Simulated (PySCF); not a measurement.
## Steps of a relaxation of [Tb(MeCN)]3+

[Tb(MeCN)]3+ (singlet in the valence; each metal's 4f electrons, 8 of them, lie in its core potential, out of spins and levels). PySCF 2.14.0, RKS PBE0, Tb lcecp-1-SVP with ECP54, N def2-SVP, C def2-SVP, H def2-SVP; non-relativistic Hamiltonian with scalar-relativistic core potentials where named; density fitting; no spin-orbit coupling. Origin of the start: template. Columns: position (Å) and force (eV/Å). Energies are counted from the last step; some of the 7 steps are shown. Forces carry noise of the integration grid, about 0.01 to 0.03 eV/Å.

Run from Python with OMP_NUM_THREADS=2. Where DIIS fails, smearing, a level shift and second-order steps follow.
It took 17 s on 2 threads of AMD EPYC 7R43 64-Core Processor (Zen 3), with other jobs on the host, from the converged density of the start.

```xyz
7
step 0  E = 0.840 eV
Tb    0.0000    0.0000   -0.7890     0.00    0.00    2.99
N     0.0000    0.0000    1.7310     0.00    0.00   -4.88
C    -0.0001    0.0000    2.8910     0.00    0.00    3.24
C    -0.0001    0.0000    4.3510     0.00    0.00   -1.89
H    -1.0277    0.0000    4.7143    -0.66    0.00    0.18
H     0.5138   -0.8900    4.7143     0.33   -0.57    0.18
H     0.5138    0.8900    4.7143     0.33    0.57    0.18
```

```xyz
7
step 2  E = 0.060 eV
Tb    0.0000    0.0000   -0.4199     0.00    0.00   -1.05
N     0.0000    0.0000    1.6577     0.00    0.00    2.40
C    -0.0001    0.0000    2.8638     0.00    0.00   -1.58
C    -0.0001    0.0000    4.2481     0.00    0.00    0.99
H    -1.0582    0.0000    4.6590     0.39    0.00   -0.25
H     0.5290   -0.9164    4.6590    -0.20    0.34   -0.25
H     0.5290    0.9163    4.6590    -0.20   -0.34   -0.25
```

```xyz
7
step 4  E = 0.000 eV
Tb    0.0000    0.0000   -0.4610     0.00    0.00    0.11
N     0.0000    0.0000    1.6820     0.00    0.00    0.01
C    -0.0001    0.0000    2.8720     0.00    0.00   -0.10
C    -0.0001    0.0000    4.2707     0.00    0.00    0.06
H    -1.0507    0.0000    4.6543     0.04    0.00   -0.02
H     0.5252   -0.9098    4.6543    -0.02    0.03   -0.02
H     0.5252    0.9098    4.6543    -0.02   -0.03   -0.02
```

Question: Where does the relaxation end?

Answer: It converges at step 6 in C3v:
```xyz
7
step 6  E = 0
Tb    0.0000    0.0000   -0.4545
N     0.0000    0.0000    1.6827
C    -0.0001    0.0000    2.8718
C    -0.0001    0.0000    4.2704
H    -1.0498    0.0000    4.6521
H     0.5248   -0.9091    4.6522
H     0.5248    0.9091    4.6522
```

Question: How did the contacts change?

Answer: 
```tsv
contact	start (Å)	end (Å)
Tb1–N2 (MeCN)	2.520	2.137
```


An lcecp potential fixes the number of 4f electrons, so in runs with it no electron can move into or out of that shell.
